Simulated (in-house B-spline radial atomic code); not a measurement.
Whole-atom quantities along the 45-electron series, configuration 1s2 2s2 2p6 3s2 3p6 3d10 4s2 4p6 4d3/2(4) 4d5/2(5). Breit and QED terms are first order and not part of the total energy; the density at the nucleus is averaged over the nuclear charge. Computed with an all-electron radial atomic-structure program (B-spline basis): Dirac-Hartree-Fock, jj configuration that fills j = l - 1/2 first, finite nuclei.

```
  ion   Z  E/Z² (Eh)  Σ<r²> (bohr²)  n(0)/Z³ (bohr⁻³)  Lamb diamagnetic shielding (ppm)  repulsion over attraction  Breit energy (eV)  self-energy (eV)  vacuum polarisation (eV)
Re30+  75    -2.8913          4.361            3.3577                           9183.52                    0.10561             478.93            401.53                   -73.395
Os31+  76    -2.9062         4.1849            3.4871                           9359.09                    0.10422             501.33            422.69                   -78.378
Ir32+  77    -2.9209         4.0191            3.6362                            9536.8                    0.10284              524.5            444.79                   -83.686
Pt33+  78    -2.9356         3.8628            3.7848                           9716.62                    0.10148             548.44            467.87                   -89.314
Au34+  79    -2.9503         3.7153            3.9454                            9898.7                    0.10014             573.19            491.97                   -95.298
Hg35+  80    -2.9649         3.5758            4.1095                           10083.1                   0.098827             598.75            517.13                   -101.65
Tl36+  81    -2.9796         3.4439            4.2879                           10269.9                    0.09753             625.16            543.41                    -108.4
Pb37+  82    -2.9942         3.3189            4.4714                           10459.3                   0.096251             652.43            570.85                   -115.57
Bi38+  83    -3.0087         3.2004             4.667                           10651.2                   0.094991             680.58            599.49                   -123.18
Po39+  84    -3.0233          3.088            4.8649                           10845.9                   0.093749             709.64            629.39                   -131.26
At40+  85    -3.0379         2.9811            5.1015                           11043.6                   0.092521             739.65             660.6                   -139.91
Rn41+  86    -3.0525         2.8795            5.2725                           11243.7                   0.091316             770.57            693.16                   -148.93
Fr42+  87    -3.0672         2.7828            5.5211                           11447.5                   0.090121             802.51            727.16                   -158.66
Ra43+  88    -3.0819         2.6907            5.7732                           11654.4                   0.088943             835.46            762.67                   -168.99
Ac44+  89    -3.0967         2.6028            6.0829                             11865                   0.087776             869.48            799.78                   -180.08
Th45+  90    -3.1114          2.519            6.3151                           12078.4                   0.086629             904.51            838.52                   -191.64
Pa46+  91    -3.1264         2.4389            6.6842                           12296.6                   0.085488             940.72            879.05                   -204.27
 U47+  92    -3.1412         2.3624            6.9153                           12517.2                    0.08437             977.95            921.37                   -217.27
```

Question: With what power of Z does the column «Σ<r²> (bohr²)» change over this range?

Answer: A fit of the logarithm of its size against log Z from Z = 75 to 92 has slope -3.00. Unscreened non-relativistic hydrogenic orbitals would give -2.

Timing: 18 timed runs behind this took 0.36 to 0.63 s of wall time each (median 0.55 s), on one thread (processor not recorded).
